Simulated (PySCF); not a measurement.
Compound: C2H8B2.
Structure used (GFN2-xTB), in Å, numbered top down from 1:
```xyz
12
C2H8B2 angstrom
B     -0.763    1.586    0.360
B     -0.071    0.156   -0.007
C     -0.920   -1.152   -0.318
C      1.507   -0.044   -0.009
H     -1.009    2.398   -0.452
H     -1.050    1.894    1.456
H     -0.409   -1.858   -0.968
H     -1.094   -1.667    0.627
H     -1.901   -0.950   -0.741
H      2.080    0.880    0.041
H      1.782   -0.638    0.863
H      1.849   -0.604   -0.877
```

Vertical excitations from PySCF (density fitting, frozen core in the response, grid level 2 and gas phase unless stated; continuum runs use non-equilibrium linear response for the excitations) on a GFN2-xTB geometry. Reference run:

| settings | S1, eV (f) | S2, eV (f) | S3, eV (f) | S4, eV (f) | S5, eV (f) | S6, eV (f) | T1, eV (Tamm–Dancoff) | mean α (au) |
| --- | --- | --- | --- | --- | --- | --- | --- | --- |
| wB97X-D/def2-SVPD, full TDDFT, 8 singlets | 4.86 (0.007) | 5.66 (0.003) | 6.26 (0.000) | 6.56 (0.000) | 6.77 (0.050) | 7.78 (0.069) | 4.18 | 54.4 |

Q: What do these settings give: wB97X-D/pcJ-1, full TDDFT, 6 singlets?

A: 
```tsv
settings	S1, eV (f)	S2, eV (f)	S3, eV (f)	S4, eV (f)	S5, eV (f)	S6, eV (f)	T1, eV (Tamm–Dancoff)	mean α (au)
wB97X-D/pcJ-1, full TDDFT, 6 singlets	4.87 (0.008)	5.67 (0.003)	6.28 (0.000)	6.56 (0.000)	6.77 (0.052)	8.49 (0.212)	–	49.8
```

S1 moves by +0.01 eV. States are counted by energy in each run and needn't keep their character from row to row.

Q: Give the leading configurations of S1 (H = HOMO, L = LUMO) and the HOMO–LUMO gap of each run.

A: 
```
                                 settings  S1 configurations (weight)  S1 (eV)  orbital gap (eV)  S1 − gap (eV)
wB97X-D/def2-SVPD, full TDDFT, 8 singlets                    H→L 0.95     4.86             10.24          -5.38
    wB97X-D/pcJ-1, full TDDFT, 6 singlets                    H→L 0.96     4.87             10.27          -5.40
```

Wall-clock times with 12 atoms in the input: TDDFT wB97X-D/pcJ-1, 12 s on one thread of Arm Neoverse V1; TDDFT wB97X-D/def2-SVPD, 24 s on one thread of Arm Neoverse N1. Each time covers all that its run computed. The hosts were shared, so the times are rough.
